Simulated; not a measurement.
Results of a calculation; reference values are marked as such.
Ac, configuration [Rn] 6d1 7s2. Code: a radial shooting solver on a logarithmic mesh with Libxc functionals. Model: scalar-relativistic Kohn-Sham, SCAN, spin-polarised, spherical densities, finite nucleus; open shells are filled with parallel spins first (spin-orbit coupling, left out, can overturn this in heavy ions); meta-GGA in the generalised Kohn-Sham scheme; Fermi nuclear charge, rms radius 5.6697 fm.

Unscreened Slater integrals over Kohn-Sham orbitals (cm^-1). They are taken over the spin-up orbitals.

| integral | value |
|---|---|
| F0(6d,6d) | 57378 |
| F2(6d,6d) | 29423 |
| F4(6d,6d) | 19222 |
| F0(6d,7s) | 50919 |
| G2(6d,7s) | 20883 |
| F0(6d,6p) | 69761 |
| F2(6d,6p) | 30259 |
| G1(6d,6p) | 30949 |
| G3(6d,6p) | 19234 |
| F0(6d,6s) | 72354 |
| G2(6d,6s) | 13956 |
| F0(7s,7s) | 47095 |
| F0(7s,6p) | 57832 |
| G1(7s,6p) | 6086.8 |
| F0(7s,6s) | 59303 |
| G0(7s,6s) | 2565.6 |
| F0(6p,6p) | 99066 |
| F2(6p,6p) | 53828 |
| F0(6p,6s) | 108610 |
| G1(6p,6s) | 67628 |
| F0(6s,6s) | 122840 |

Derived for the open shells (J is the average intra-shell exchange parameter used in DFT+U). 6d: Racah B = F2/49 - 5 F4/441 = 382.5 cm^-1, C = 35 F4/441 = 1526 cm^-1, C/B = 3.99, F4/F2 = 0.653, J = (F2 + F4)/14 = 3475 cm^-1.

Run time: the calculation behind this took 0.58 s of wall time on one thread (processor not recorded).
